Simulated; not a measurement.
The numbers below are computed, except where a source is named.
Question: The table gives one normalised radial function P(r) = r R(r) of Am42+ in [Kr] 4d10 4f7 (r in bohr). Code: a radial shooting solver on a logarithmic mesh with Libxc functionals. Model: scalar-relativistic Kohn-Sham, PBEsol, spin-polarised, spherical densities, finite nucleus; open shells are filled with parallel spins first (spin-orbit coupling, left out, can overturn this in heavy ions); Fermi nuclear charge, rms radius 5.9048 fm.

r           P
0.001384   0.0221
0.001983   0.0390
0.002842   0.0683
0.004074   0.1183
0.005839   0.2008
0.00837    0.3297
0.012      0.5133
0.0172     0.7323
0.02484    0.9042
0.03561    0.8331
0.05104    0.3036
0.07316   -0.6401
0.1049    -1.2885
0.1503    -0.5932
0.2154     1.2172
0.3088     2.1143
0.4426     1.2630
0.6344     0.2847
0.9093     0.0186

Which n and l does it have? It may be an empty orbital.

Answer: n = 4, l = 1: the number of nodes gives n - l - 1 = 2, the rise at small r (about r^(l+1), flatter next to the nucleus through relativity) gives l, and the extent must fit the shell. The curve is that of 4p up; the table hardly tells the two spins apart. 4p up: eigenvalue -2726.1 eV, 2 radial nodes at r = 0.0579, 0.171 bohr, <r> = 0.313 bohr, 90 % of the charge inside 0.449 bohr.

Timing: the calculation behind this took 0.19 s of wall time on one thread (processor not recorded).
